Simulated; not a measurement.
Reactions of C2H7NO2Si, SMILES `C[SiH](O)C(N)=O`.

Program: an electronic-structure code. Geometries: PBE0-D4/def2-TZVP. ΔE: electronic, gas phase. CCSD(T)/CBS is the MP2 limit (def2-TZVPP, def2-QZVPP) plus CCSD(T) − MP2 in def2-TZVPP, frozen cores. This one scheme is used for every species. DFT in def2-TZVPP. For Ga, Ge outer-core shells are correlated without core-valence functions, which leaves a few kJ/mol of doubt a bond. Scalar relativity is left out up to krypton. One conformer a species, not always the lowest.

| reaction | CCSD(T)/CBS(def2) (kJ/mol) |
| --- | --- |
| `C[SiH](O)C(N)=O` + `CN[SiH2]O` → `C[SiH](O)[SiH2]O` + `CNC(N)=O` | 61 |
| `C[SiH](O)C(N)=O` + `OBN[SiH3]` → `C[SiH](O)BO` + `NC(=O)N[SiH3]` | 137 |
| `C[SiH](O)C(N)=O` + `C[Si](O)(O)O` → `C[SiH](O)O[Si](C)(O)O` + `NC=O` | -136 |
| `C[SiH](O)C(N)=O` + `O[SiH2]O[SiH2]Cl` → `C[SiH](O)O[SiH2]O` + `NC(=O)[SiH2]Cl` | ? |
| `C[SiH](O)C(N)=O` + `[OH][GeH2][OH]` → `C[SiH](O)[O][GeH2][OH]` + `NC=O` | -143 |
| `C[SiH](O)C(N)=O` + `[F][GaH][F]` → `C[SiH2]C(N)=O` + `[OH][Ga]([F])[F]` | ? |
| `C[SiH](O)C(N)=O` + H₂O → `C[SiH](O)O` + `NC=O` | -115 |
| `C[SiH](O)C(N)=O` + `O[SiH](F)O[SiH2]Cl` → `C[Si@H](O)O[Si@@H](O)F` + `NC(=O)[SiH2]Cl` | -12 |
| `C[SiH](O)C(N)=O` + CH₃NH₂ → `CNC(N)=O` + `C[SiH2]O` | ? |

Task: Fill in the missing values. (Best estimate.)

Result: the program gave: `C[SiH](O)C(N)=O` + `O[SiH2]O[SiH2]Cl` → `C[SiH](O)O[SiH2]O` + `NC(=O)[SiH2]Cl`: -8.4 kJ/mol; `C[SiH](O)C(N)=O` + `[F][GaH][F]` → `C[SiH2]C(N)=O` + `[OH][Ga]([F])[F]`: +61.6 kJ/mol; `C[SiH](O)C(N)=O` + CH₃NH₂ → `CNC(N)=O` + `C[SiH2]O`: -19.9 kJ/mol.

Largest T1 diagnostic: 0.016, for `NC=O`.

Wall times of runs on species here (3 to 18 atoms): PBE0-D4/def2-TZVPP single point (24 runs), 0.2 to 10 s each on 2 to 4 threads, plus one NVIDIA H100 GPU for 5 of the runs; PBE0-D4/def2-TZVP vibrational analysis (15 runs), 0.8 s to 2.7 min each on 2 to 4 threads. They ran on various AMD EPYC, Arm Neoverse and Intel Xeon processors (where recorded). Some hosts and some GPUs were shared, so the times are rough. The program was a development build.
